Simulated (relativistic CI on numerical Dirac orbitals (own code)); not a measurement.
## Forbidden transitions in Cn XXXIX

Calculated at this level of theory: Dirac-Coulomb-Breit CI, orbitals from a KLI potential per configuration, model QED (radiative potential, 1s self-energy scaled to tabulated hydrogen-like ionisation energies up to Z = 110 and extrapolated), unscaled Slater integrals (own radial code, finite nucleus).

Configuration list (outside the closed core [Kr] 4d10 4f14): 5s2 5p6 5d6, 5s2 5p6 5d5 5f, 5s2 5p5 5d7, 5s2 5p4 5d8, 5s2 5p6 5d5 5g, 5s2 5p6 5d5 6s, 5s 5p6 5d7, 5s2 5p6 5d4 5f 6s, 5s2 5p6 5d5 6p, 5s2 5p6 5d4 6s2, 5p6 5d8, 5s2 5p6 5d5 6d, 5s2 5p6 5d5 7s, 5s 5p6 5d6 6s, 5s 5p6 5d5 6s2, 5p6 5d7 6s. Levels of other configurations are missing.

```
λ vac (Å)                  Lower                  Upper  Type   A (s⁻¹)  E lower (eV)  E upper (eV)
   263.53   5s2 5p6 5d6 3F_4 [1]  5s2 5p6 5d6 3F_3 [15]    M1  5.78e+04        0.0000       47.0478
   277.12   5s2 5p6 5d6 3P_2 [2]  5s2 5p6 5d6 3F_3 [15]    M1  7.25e+04        2.3079       47.0478
   291.50   5s2 5p6 5d6 5D_1 [6]  5s2 5p6 5d6 3D_1 [23]    M1  2.88e+05       37.5320       80.0655
   294.95   5s2 5p6 5d6 3F_4 [1]  5s2 5p6 5d6 3D_3 [10]    M1  1.53e+05        0.0000       42.0355
   295.84   5s2 5p6 5d6 3G_5 [7]  5s2 5p6 5d6 1G_4 [24]    M1  3.16e+05       39.6164       81.5262
   302.64   5s2 5p6 5d6 5D_3 [4]  5s2 5p6 5d6 5D_3 [19]    M1  3.88e+05       36.1100       77.0779
   306.09   5s2 5p6 5d6 5D_4 [5]  5s2 5p6 5d6 5D_3 [19]    M1  3.24e+05       36.5723       77.0779
   307.90   5s2 5p6 5d6 3F_2 [9]  5s2 5p6 5d6 3F_2 [25]    M1  2.66e+05       41.3731       81.6410
   308.74   5s2 5p6 5d6 3G_5 [7]  5s2 5p6 5d6 1I_6 [21]    M1  1.02e+05       39.6164       79.7750
   310.56   5s2 5p6 5d6 5D_4 [5]  5s2 5p6 5d6 3H_4 [18]    M1  7.85e+05       36.5723       76.4945
   311.98   5s2 5p6 5d6 3H_6 [8]  5s2 5p6 5d6 1I_6 [21]    M1  2.36e+05       40.0342       79.7750
   312.96   5s2 5p6 5d6 3F_4 [1]   5s2 5p6 5d6 3G_5 [7]    M1  1.22e+05        0.0000       39.6164
   313.05  5s2 5p6 5d6 3D_3 [10]  5s2 5p6 5d6 3F_2 [25]    M1  1.54e+05       42.0355       81.6410
   317.38   5s2 5p6 5d6 3P_2 [2]   5s2 5p6 5d6 3F_2 [9]    M1  3.53e+05        2.3079       41.3731
   320.76   5s2 5p6 5d6 3F_2 [9]  5s2 5p6 5d6 3F_3 [22]    M1  1.77e+05       41.3731       80.0258
   320.99   5s2 5p6 5d6 3G_5 [7]  5s2 5p6 5d6 3H_5 [20]    M1  1.57e+05       39.6164       78.2414
   324.50   5s2 5p6 5d6 3H_6 [8]  5s2 5p6 5d6 3H_5 [20]    M1  3.07e+05       40.0342       78.2414
   326.34   5s2 5p6 5d6 5D_3 [4]  5s2 5p6 5d6 5D_2 [16]    M1  9.29e+05       36.1100       74.1019
   326.36  5s2 5p6 5d6 3D_3 [10]  5s2 5p6 5d6 3F_3 [22]    M1  2.57e+05       42.0355       80.0258
   328.34   5s2 5p6 5d6 3P_0 [3]  5s2 5p6 5d6 3P_1 [12]    M1  2.48e+05        8.4797       46.2404
   332.58   5s2 5p6 5d6 5D_1 [6]  5s2 5p6 5d6 5D_0 [17]    M1  1.37e+06       37.5320       74.8118
   336.20   5s2 5p6 5d6 3G_5 [7]  5s2 5p6 5d6 3H_4 [18]    M1  1.39e+05       39.6164       76.4945
   339.01   5s2 5p6 5d6 3F_4 [1]   5s2 5p6 5d6 5D_4 [5]    M1  5.47e+05        0.0000       36.5723
   339.03   5s2 5p6 5d6 5D_1 [6]  5s2 5p6 5d6 5D_2 [16]    M1  3.00e+05       37.5320       74.1019
   343.35   5s2 5p6 5d6 3F_4 [1]   5s2 5p6 5d6 5D_3 [4]    M1  4.54e+05        0.0000       36.1100
   347.25   5s2 5p6 5d6 3F_2 [9]  5s2 5p6 5d6 5D_3 [19]    M1  1.30e+05       41.3731       77.0779
   351.99   5s2 5p6 5d6 3P_2 [2]   5s2 5p6 5d6 5D_1 [6]    M1  6.22e+05        2.3079       37.5320
   366.79   5s2 5p6 5d6 3P_2 [2]   5s2 5p6 5d6 5D_3 [4]    M1  1.67e+05        2.3079       36.1100
   373.44  5s2 5p6 5d6 1G_4 [13]  5s2 5p6 5d6 3F_3 [22]    M1  1.38e+05       46.8255       80.0258
   394.65  5s2 5p6 5d6 1G_4 [13]  5s2 5p6 5d6 3H_5 [20]    M1  8.47e+04       46.8255       78.2414
```

Terms are leading LS components. Brackets give the number of a level in order of energy, since labels repeat. The list gives strong lines, with weight on those to low levels, among the lowest 200 of 2842 levels, so that lines to higher ones, which can be the strongest, are missing. Levels whose partners in the same complex of configurations lie outside the list can be far off, and so can their lines. Rates are taken at the computed energies, electric ones in the length gauge.

At this charge energies of transitions that change n are usually good to better than 1 %, and those within a shell (Δn = 0) to a few per cent. Terms inside the open d or f shell come out 10 to 20 % too wide with unscaled integrals.

LS names give the leading component of a level, which can be under half, so a name can repeat, a term be missing and a line seem to break the LS rules.

Time and hardware: the run behind this took 3.4 s (wall time) on one thread (processor not recorded).
